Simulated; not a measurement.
Hs3+, 105 electrons, occupied as [Rn] 5f14 6d4 7s1 (the NIST ground configuration). All-electron calculation, non-relativistic Kohn-Sham, RPBE, spin-polarised, spherical densities, point nucleus; open shells are filled with parallel spins first (spin-orbit coupling, left out, can overturn this in heavy ions); relativity is left out, which matters for an element this heavy. Program: a radial shooting solver on a logarithmic mesh with Libxc functionals. Some entries of the table are withheld. Estimate them.

orbital  occ.  eigenvalue (eV)  <r> (bohr)
1s up       1        -140185.6     0.01399
1s down     1        -140185.6     0.01399
2s up       1        -25146.26     0.05819
2s down     1        -25146.08     0.05819
2p up       3        -24459.19     0.04898
2p down     3        -24459.05     0.04898
3s up       1        -6707.862      0.1431
3s down     1        -6707.794      0.1431
3p up       3        -6359.744      0.1352
3p down     3        -6359.681      0.1352
3d up       5        -5709.503      0.1164
3d down     5        -5709.397      0.1164
4s up       1        -1868.758      0.2970
4s down     1        -1868.655      0.2970
4p up       3        -1698.951      0.2941
4p down     3        -1698.839      0.2941
4d up       5        -1380.107      0.2857
4d down     5        -1379.969      0.2856
4f up       7        -931.4389      0.2646
4f down     7        -931.3087      0.2646
5s up       1        -460.5486      0.5867
5s down     1        -460.3091      0.5867
5p up       3        -387.8126      0.6025
5p down     3        -387.5767      0.6025
5d up       5        -256.4697      0.6419
5d down     5        -256.2137      0.6416
6s up       1         -95.4883       1.263
6s down     1         -93.1735       1.252
5f up       7         -91.9683      0.7626
5f down     7         -91.4752      0.7587
6p up       3              (1)         (2)
6p down     3              (3)         (4)
6d up       4         -38.0429       1.747
6d down     0         -34.8508       1.751
7s up       1         -27.4211       2.831
7s down     0         -25.1126       2.850
7p up       0         -21.6741       3.231
6f up       0         -12.3207         (5)

Answer. 
(1) 6p up eigenvalue (eV): -72.8562
(2) 6p up <r> (bohr): 1.377
(3) 6p down eigenvalue (eV): -70.1788
(4) 6p down <r> (bohr): 1.365
(5) 6f up <r> (bohr): 3.605

Run time: the calculation behind this took 0.26 s of wall time on one thread (processor not recorded).
